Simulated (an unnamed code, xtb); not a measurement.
## C3H7Na: which of two conformers lies lower

We compare a, `CC[CH2][Na]`, a singlet, with b, `CC[CH2][Na]`, a singlet. Both are isolated molecules in the gas phase, relaxed with B3LYP/6-31G*.

a (Å):

```xyz
11

C     0.2346    1.4529   -1.1084
C     1.3174    0.4138   -0.7900
C     0.8196   -1.0298   -0.7583
Na   -1.0364   -1.3896    0.6184
H     0.6457    2.4679   -1.1869
H    -0.2636    1.2206   -2.0589
H    -0.5411    1.4655   -0.3267
H     1.7800    0.6750    0.1734
H     2.1200    0.5417   -1.5434
H     1.6113   -1.7140   -0.4263
H     0.5071   -1.3554   -1.7613
```

b (Å):

```yaml
atoms:
  - { symbol: C, position_ang: [-0.2554, -1.0942, -0.0197] }
  - { symbol: C, position_ang: [0.3513, 0.2481, -0.4759] }
  - { symbol: C, position_ang: [1.2979, 0.8807, 0.5477] }
  - { symbol: Na, position_ang: [2.2746, 2.9164, -0.0381] }
  - { symbol: H, position_ang: [-0.9296, -1.5223, -0.7756] }
  - { symbol: H, position_ang: [-0.8281, -0.9665, 0.9079] }
  - { symbol: H, position_ang: [0.5344, -1.8293, 0.1813] }
  - { symbol: H, position_ang: [0.8746, 0.0808, -1.4298] }
  - { symbol: H, position_ang: [-0.4758, 0.9360, -0.7095] }
  - { symbol: H, position_ang: [2.1339, 0.2012, 0.7709] }
  - { symbol: H, position_ang: [0.7726, 1.0634, 1.4970] }
```

Energies in hartree; the thermal terms are from B3LYP/6-31G* harmonic frequencies (ideal gas, rigid rotor, one conformer each, 298.15 K, 1 atm) and include the zero-point energy:

|  | a | b |
| --- | --- | --- |
| E, CCSD(T)/def2-SVP | −279.850793 | −279.850397 |
| E, MP2/def2-SVP | −279.791024 | −279.790791 |
| E, MP2/def2-TZVPP | −280.243164 | −280.242615 |
| zero-point energy | 0.091116 | 0.091272 |
| H(298 K) − E | 0.098049 | 0.098258 |
| G(298 K) − E | 0.061791 | 0.062066 |

Task: Correct the CCSD(T) difference for the basis set by the MP2 change, then work out ΔE, ΔE₀, ΔH and ΔG for a → b in kJ/mol (1 Eh = 2625.50 kJ/mol) and the equilibrium ratio [b]/[a].

Result: 1. Differences b − a: CCSD(T) +0.000396, MP2 in the small set +0.000233, MP2 in the large set +0.000549 Eh.
2. ΔE = +0.000396 + (+0.000549 − (+0.000233)) = +0.000712 Eh = +1.87 kJ/mol.
3. ΔE₀ = ΔE + ΔZPE = +0.000712 + (+0.000156) Eh = +2.28 kJ/mol.
4. ΔH = ΔE + (+0.000209) Eh = +2.42 kJ/mol.
5. ΔG = ΔE + (+0.000275) Eh = +2.59 kJ/mol, so ΔS = (ΔH − ΔG)/T = −0.6 J/(mol K).
6. kT = 0.9442 mEh, so K = [b]/[a] = exp(−ΔG/kT) = exp(−1.05) ≈ 0.35.

The two are too close for this level to say which is favoured. An error of 4 kJ/mol in ΔG would change K by a factor of 5. Mirror images and further conformers aren't counted.

Other levels gave ΔE = +0.8 (B3LYP/6-31G*); +0.5 (HF/def2-SVP); +0.6 (MP2/def2-SVP); +1.0 (CCSD(T)/def2-SVP) kJ/mol. The correlated steps freeze 4 core orbitals; the last core shell of Na is correlated, in a basis made for valence electrons. Programs: unnamed code.

The unnamed code was a development build.
